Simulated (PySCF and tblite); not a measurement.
Results of a calculation; reference values are marked as such.
# Dynamics report: rotation

System: C₅H₆ClNO, numbered as in [CH2:1]=[CH:2][NH:3][C:4](=[O:5])/[CH:6]=[CH:7]/[Cl:8].

Motion: rotation about the C2–N3 bond (torsion C1–C2–N3–C4 from 180° to 359°, rising). Level: PBE0/pcSseg-1 + D3(BJ) on GFN2-xTB stationary points, with GFN2-xTB thermal terms. Rate constants are transition-state-theory values, counting equivalent paths, without tunnelling. (PySCF 2.14 with density fitting, tblite 0.8.)

```
 point  symmetry  E(GFN2) kcal/mol  E(DFT) kcal/mol  ZPE change kcal/mol  lowest mode cm⁻¹  dipole D
 start        Cs               0.0              0.0                 0.00                58      2.93
saddle        C1               8.7              8.8                -0.80              182i      3.45
   end        Cs               3.0              2.1                 0.04                50      3.34
```

- Electronic barrier: 8.8 kcal/mol
- Barrier with zero-point energy: 8.0 kcal/mol
- ΔH‡ (298 K): 7.8 kcal/mol
- ΔS‡ (298 K, symmetry apart): -1.3 cal/(mol K)
- Paths: 2 equivalent paths
- End point: a different minimum
- Mean lifetime of the start against this motion at 298 K: 80 ns
- Cost: 110 s on 1 thread of Intel Xeon Platinum 8488C, on a host shared with other jobs (rough), peak memory 0.89 GiB, launched as `OMP_NUM_THREADS=1 python ens_run.py task.json out`

| T/K | ΔG‡ kcal/mol | k s⁻¹ | ΔG kcal/mol | k back s⁻¹ |
| --- | --- | --- | --- | --- |
| 150 | 8.0 | 12 | 2.1 | 1.4×10⁴ |
| 200 | 8.1 | 1.2×10⁴ | 2.1 | 2.6×10⁶ |
| 250 | 8.1 | 8.2×10⁵ | 2.1 | 6×10⁷ |
| 298 | 8.2 | 1.2×10⁷ | 2.1 | 4.7×10⁸ |
| 350 | 8.2 | 1×10⁸ | 2.2 | 2.3×10⁹ |
| 400 | 8.3 | 4.7×10⁸ | 2.2 | 7.2×10⁹ |
| 500 | 8.5 | 4×10⁹ | 2.2 | 3.7×10¹⁰ |

ΔG and ΔG‡ leave out symmetry numbers and mirror images; rates count paths: 2 out, 2 back.
